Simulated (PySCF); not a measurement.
Members of one series of related molecules.

All values: PBE0/def2-SVPD (PySCF) at GFN2-xTB geometries, gas phase, one conformer each. Core orbitals are frozen in the response; Δα² is half the sum of the squared differences of the principal polarisabilities.

Question: Rank by polarisability anisotropy Δα, highest first.
A. `[CH3:1][c:2]1[cH:3][n:4][n:5]([CH3:6])[c:7]1[CH:8]=[O:9]` with N5–C7–C8–O9 0°
B. `Cc1c(cnn1[SiH3])C`
C. `Cc1cnn(C)c1F`
D. `C#Cc1c(C)cnn1C`
E. `CC1=C(Cl)N(C)N=C1`
F. `Cc1cnn(C)c1C`

Answer: D (8.77 Å³), A (7.61 Å³), B (6.55 Å³), E (6.21 Å³), F (5.79 Å³), C (5.53 Å³).

Question: Rank by mean static polarisability, highest first.
A. `Cc1cnn(C)c1C=O`
B. `Cc1cnn(C)c1Cl`
C. `C#CC1=C(C)C=NN1C`
D. `c1(C)cnn(C)c1F`

Answer: C (14.32 Å³), A (13.17 Å³), B (12.62 Å³), D (10.68 Å³).

Question: Rank by HOMO energy, highest first.
A. `n1cc(C)c(n1C)C=O`
B. `CC1=C(C)N([SiH3])N=C1`
C. `Cc1cnn(C)c1Cl`
D. `Cn1c(C)c(C)cn1`

Answer: D (-6.44 eV), B (-6.58 eV), C (-6.83 eV), A (-7.39 eV).

All values together:

```json
{"SMILES": "Cc1cnn(C)c1C", "change": "parent", "formula": "C6H10N2", "μ (D)": "2.73", "HOMO (eV)": "-6.44", "LUMO (eV)": "0.53", "α (Å³)": "12.42", "Δα (Å³)": "5.79", "electrons": "60", "α per electron (Å³)": "0.207"}
{"SMILES": "Cc1cnn(C)c1C=O", "change": "CH3 replaced by CHO", "formula": "C6H8N2O", "μ (D)": "2.03", "HOMO (eV)": "-7.39", "LUMO (eV)": "-1.84", "α (Å³)": "13.17", "Δα (Å³)": "7.61", "electrons": "66", "α per electron (Å³)": "0.200"}
{"SMILES": "Cc1cnn(C)c1F", "change": "CH3 replaced by F", "formula": "C5H7FN2", "μ (D)": "0.99", "HOMO (eV)": "-6.84", "LUMO (eV)": "0.52", "α (Å³)": "10.68", "Δα (Å³)": "5.53", "electrons": "60", "α per electron (Å³)": "0.178"}
{"SMILES": "Cc1cnn([SiH3])c1C", "change": "CH3 replaced by SiH3", "formula": "C5H10N2Si", "μ (D)": "2.42", "HOMO (eV)": "-6.58", "LUMO (eV)": "0.26", "α (Å³)": "14.34", "Δα (Å³)": "6.55", "electrons": "68", "α per electron (Å³)": "0.211"}
{"SMILES": "C#Cc1c(C)cnn1C", "change": "CH3 replaced by ethynyl", "formula": "C7H8N2", "μ (D)": "1.67", "HOMO (eV)": "-6.64", "LUMO (eV)": "-0.59", "α (Å³)": "14.32", "Δα (Å³)": "8.77", "electrons": "64", "α per electron (Å³)": "0.224"}
{"SMILES": "Cc1cnn(C)c1Cl", "change": "CH3 replaced by Cl", "formula": "C5H7ClN2", "μ (D)": "0.91", "HOMO (eV)": "-6.83", "LUMO (eV)": "0.31", "α (Å³)": "12.62", "Δα (Å³)": "6.21", "electrons": "68", "α per electron (Å³)": "0.186"}
```

Conformers: `[CH3:1][c:2]1[cH:3][n:4][n:5]([CH3:6])[c:7]1[CH:8]=[O:9]` with N5–C7–C8–O9 0°.

Give the shifts from the parent, `Cc1cnn(C)c1C`.

| SMILES | change in μ (D) | change in HOMO (eV) | change in LUMO (eV) | change in mean α (Å³) |
| --- | --- | --- | --- | --- |
| Cc1cnn(C)c1C=O | -0.70 | -0.95 | -2.37 | +0.75 |
| Cc1cnn(C)c1F | -1.74 | -0.40 | -0.01 | -1.74 |
| Cc1cnn([SiH3])c1C | -0.31 | -0.14 | -0.27 | +1.92 |
| C#Cc1c(C)cnn1C | -1.06 | -0.20 | -1.12 | +1.90 |
| Cc1cnn(C)c1Cl | -1.82 | -0.39 | -0.22 | +0.20 |

Timing: 6 timed runs behind this (TDDFT PBE0/def2-SVPD; inputs of 15 to 18 atoms) needed 39 s to 2.6 min of wall time each (median 58 s), on one thread of Arm Neoverse V1 or Arm Neoverse V2 (where recorded). Some hosts were shared with other jobs, which can slow a run.
